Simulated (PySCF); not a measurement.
## A survey of $^{31}$P NMR shifts

- geometry from GFN2-xTB
- shielding tensors at PBE0/pcSseg-1 (GIAO)
- program: PySCF 2.14.0 with density-fitted response routines
- a single conformation, relativity neglected, no solvent, one averaged value for each set of equivalent atoms

Shieldings were converted by a linear fit to measured shifts: $^{31}$P (scatter 18.1 ppm rms vs H3PO4, solution or neat liquid). A few per cent of atoms miss by over 2 rms, more outside the fitted compound classes.

**Question.** Give the $^{31}$P shifts of `C#C[Si@@H](P)O/C=C\C`, `O=C[Si]1(P)CC=CC1`, `CC(C)(C)/C=N\[SiH2]P`, `C#C[C@@H]1CCO[Si@H]1P`, `C#C[C@@H]1CCO[Si@@H]1P`, `Cc1ccoc1[SiH2]P`, `P[SiH2]Cc1ccco1`, `CC(=O)C#C[SiH2]P`, `Cc1coc([SiH2]P)c1`, `C=C[SiH2][Si@@H](P)C#CC(C)=O`.

**Answer.** 
| compound | environment | δ (ppm) |
| --- | --- | --- |
| C#C[Si@@H](P)O/C=C\C | phosphorus bonded to Si, 2 H | -223.7 |
| O=C[Si]1(P)CC=CC1 | phosphorus bonded to Si, 2 H | -245.2 |
| CC(C)(C)/C=N\[SiH2]P | phosphorus bonded to Si, 2 H | -245.8 |
| C#C[C@@H]1CCO[Si@H]1P | phosphorus bonded to Si, 2 H | -238.3 |
| C#C[C@@H]1CCO[Si@@H]1P | phosphorus bonded to Si, 2 H | -240.2 |
| Cc1ccoc1[SiH2]P | phosphorus bonded to Si, 2 H | -249.1 |
| P[SiH2]Cc1ccco1 | phosphorus bonded to Si, 2 H | -243.8 |
| CC(=O)C#C[SiH2]P | phosphorus bonded to Si, 2 H | -228.0 |
| Cc1coc([SiH2]P)c1 | phosphorus bonded to Si, 2 H | -252.1 |
| C=C[SiH2][Si@@H](P)C#CC(C)=O | phosphorus bonded to Si, 2 H | -245.1 |

Timing: 10 timed runs behind this (PBE0/pcSseg-1 NMR shielding; inputs of 14 to 22 atoms) needed 36 s to 1.9 min of wall time each (median 63 s), on one thread of various Arm Neoverse processors. The hosts were shared with other jobs, which can slow a run.
